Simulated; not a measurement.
C13H11Fe, that is [FeCp(C6H5CCH)]+ with one electron more. Charge 0, multiplicity 2. Geometry r2SCAN-D4/def2-SVP, that of the charge +1 singlet; atoms count from 1.

```xyz
25

Fe    0.2029   -0.0725   -0.3671
C     1.5127    0.6003   -1.7999
C     2.1072    0.6813   -0.5022
C     1.2881    1.5290    0.3075
C     0.1879    1.9725   -0.4899
C     0.3266    1.3986   -1.7926
H     1.8850    0.0127   -2.6402
H     3.0117    0.1645   -0.1781
H     1.4503    1.7659    1.3602
H    -0.6313    2.6086   -0.1512
H    -0.3652    1.5260   -2.6265
C    -1.0340   -0.5295    1.2591
C    -1.3997    0.2690    2.3787
C    -1.7251    0.9312    3.3452
C    -1.7929   -0.4757    0.0461
C    -1.3802   -1.2080   -1.0922
C    -0.2017   -1.9953   -1.0484
C     0.5594   -2.0559    0.1463
C     0.1544   -1.3272    1.2893
H    -2.0213    1.5089    4.2049
H    -2.6535    0.1949   -0.0106
H    -1.9291   -1.0988   -2.0310
H     0.1567   -2.4948   -1.9517
H     1.5076   -2.5994    0.1620
H     0.7835   -1.3062    2.1823
```

Single mean-field runs in def2-TZVP are fitted with def2-universal-jkfit.

(1) Estimate the Mulliken populations from the PBE0/def2-TZVP orbitals of the program.

(2) Where does the spin sit?

(3) And the Mayer bond orders between heavy atoms (over 0.3)?

Results:

(1) 
```
atom  charge (e)  spin (α − β)  d electrons
 Fe1        0.20          0.99         6.82
  C2       -0.19          0.09            –
  C3       -0.12         -0.04            –
  C4       -0.19          0.05            –
  C5       -0.17          0.04            –
  C6       -0.12         -0.03            –
  H7        0.10          0.00            –
  H8        0.11          0.00            –
  H9        0.12          0.00            –
 H10        0.11          0.00            –
 H11        0.10          0.00            –
 C12        0.23          0.04            –
 C13       -0.13         -0.01            –
 C14       -0.18          0.05            –
 C15       -0.15         -0.05            –
 C16       -0.11         -0.02            –
 C17       -0.11         -0.03            –
 C18       -0.10         -0.02            –
 C19       -0.14         -0.05            –
 H20        0.18          0.00            –
 H21        0.12          0.00            –
 H22        0.11          0.00            –
 H23        0.11          0.01            –
 H24        0.11          0.00            –
 H25        0.12          0.00            –
```
Mulliken values depend strongly on the basis.

(2) Summed by element: Fe 0.99, C 0.00, H 0.01, of 1 unpaired in all. Largest on single atoms: Fe1 0.99, C2 0.09, C4 0.05.

(3) Fe1–C3 0.46 (2.05 Å); Fe1–C4 0.39 (2.05 Å); Fe1–C5 0.40 (2.05 Å); Fe1–C6 0.45 (2.05 Å); Fe1–C15 0.44 (2.08 Å); Fe1–C16 0.41 (2.08 Å); Fe1–C17 0.39 (2.08 Å); Fe1–C18 0.40 (2.08 Å); Fe1–C19 0.44 (2.08 Å); C2–C3 1.28 (1.43 Å); C2–C6 1.31 (1.43 Å); C3–C4 1.19 (1.43 Å); C4–C5 1.36 (1.43 Å); C5–C6 1.19 (1.43 Å); C12–C13 1.30 (1.42 Å); C12–C15 1.13 (1.43 Å); C12–C19 1.14 (1.43 Å); C13–C14 2.66 (1.22 Å); C15–C16 1.24 (1.42 Å); C16–C17 1.24 (1.42 Å); C17–C18 1.25 (1.42 Å); C18–C19 1.24 (1.41 Å).
